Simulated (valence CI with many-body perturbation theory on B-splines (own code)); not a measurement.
Mc66+: one-electron terms

Level of theory: relativistic CI+MBPT: three valence electrons over a frozen Dirac-Fock core [Kr] 4d10, a basis of 8 s, 8 p, 9 d, 9 f, 6 g, 3 h, 2 i functions for each j, with the one-electron correlation potential Σ1, the two-electron term Σ2, the three-electron term Σ3, Breit, model QED; selected CI, second order for the rest, scaled by the run's own slope (own B-spline code, finite nucleus).

No measured spectrum was set against this ion. As an estimate, large intervals hold to a few tenths of a per cent, small ones and those within an open d or f shell to about a per cent. Core correlation moves these levels by up to 13000 cm⁻¹, and in measured spectra 5 to 20 % of such shifts remained as error; rates that hang on mixing are uncertain with them. Only levels of the ground parity were solved; by the run's estimate the other parity begins above the list, which can be wrong where configurations are misplaced. The start configuration was taken from a lighter ion of the sequence.

These are the spectroscopic orbitals of the CI (the correlating ones are not listed), shaped by the core and the other valence electrons. h is the expectation value of the core's Dirac-Fock operator, without the valence repulsion; Σ1 is computed up to l = 3 at one energy for each symmetry, that of its lowest orbital but kept below the first core excitation, so for empty shells it is not the orbital's own correlation shift; Breit and QED include the response of the core.

```
Orbital  h (hartree)  Σ1 (cm⁻¹)  Breit (cm⁻¹)  QED (cm⁻¹)  ⟨r⟩ (bohr)
  5s1/2      -142.81     -24439         39183       25828      0.3693
  6s1/2      -91.783      -8558         19127       13010      0.5755
  7s1/2      -64.064      -4321         10870        7611      0.8239
  5p1/2      -138.43     -25068         59109        6266      0.3688
  6p1/2      -89.445      -9064         30132        3271      0.5766
  7p1/2      -62.666      -4600         16859        1920      0.8289
  5p3/2      -122.56     -15924         23190        6266      0.4196
  6p3/2       -81.13      -6825         12473        3429      0.6374
  7p3/2      -57.744      -3677          8914        2066      0.9010
  5d3/2      -116.05     -18083         21415        -704      0.4155
  6d3/2       -77.57      -7729         11821        -348      0.6392
  7d3/2      -55.588      -4180          7174        -198      0.9086
  5d5/2      -113.28     -16461         14524         317      0.4269
  6d5/2      -76.068      -7104          7927         210      0.6527
  7d5/2      -54.679      -3851          4921         139      0.9245
  4f5/2      -174.16     -34444         20205       -3723      0.2127
  5f5/2         -106     -18663          9369       -1324      0.4096
  4f7/2      -172.14     -32296          9135       -2256      0.2168
  5f7/2      -105.13     -17596          4534        -737      0.4140
  5g7/2      -98.773                      986        -630      0.3807
  5g9/2      -98.462                     -944        -371      0.3830
```

Among the shells of the start configuration 4f3, Σ1 is largest in size for 4f5/2, where it is 0.090 % of h.

Lowest root of each symmetry, sizes in configuration state functions:

```json
{"J": "1/2", "Parity": "odd", "Roots": "2", "Reference": "26", "Variational": "3450", "Second order": "1292", "Change by selected CI (cm⁻¹)": "-5422", "Change by second order (cm⁻¹)": "-1"}
{"J": "3/2", "Parity": "odd", "Roots": "6", "Reference": "49", "Variational": "6842", "Second order": "1918", "Change by selected CI (cm⁻¹)": "-5048", "Change by second order (cm⁻¹)": "-1"}
{"J": "5/2", "Parity": "odd", "Roots": "7", "Reference": "62", "Variational": "9081", "Second order": "8070", "Change by selected CI (cm⁻¹)": "-6071", "Change by second order (cm⁻¹)": "-1"}
{"J": "7/2", "Parity": "odd", "Roots": "7", "Reference": "64", "Variational": "9800", "Second order": "8498", "Change by selected CI (cm⁻¹)": "-4087", "Change by second order (cm⁻¹)": "-2"}
{"J": "9/2", "Parity": "odd", "Roots": "7", "Reference": "55", "Variational": "9550", "Second order": "2677", "Change by selected CI (cm⁻¹)": "-3252", "Change by second order (cm⁻¹)": "-1"}
{"J": "11/2", "Parity": "odd", "Roots": "5", "Reference": "42", "Variational": "8129", "Second order": "2580", "Change by selected CI (cm⁻¹)": "-2701", "Change by second order (cm⁻¹)": "-1"}
{"J": "13/2", "Parity": "odd", "Roots": "3", "Reference": "26", "Variational": "6301", "Second order": "2232", "Change by selected CI (cm⁻¹)": "-3429", "Change by second order (cm⁻¹)": "-2"}
{"J": "15/2", "Parity": "odd", "Roots": "3", "Reference": "16", "Variational": "4902", "Second order": "1334", "Change by selected CI (cm⁻¹)": "-3564", "Change by second order (cm⁻¹)": "-1"}
{"J": "17/2", "Parity": "odd", "Roots": "1", "Reference": "6", "Variational": "2887", "Second order": "1271", "Change by selected CI (cm⁻¹)": "-3721", "Change by second order (cm⁻¹)": "-1"}
```

Time and hardware: the run behind this took 78 s (wall time) on one thread of Intel Xeon at 2.3 GHz. The host was shared, so the time is rough.
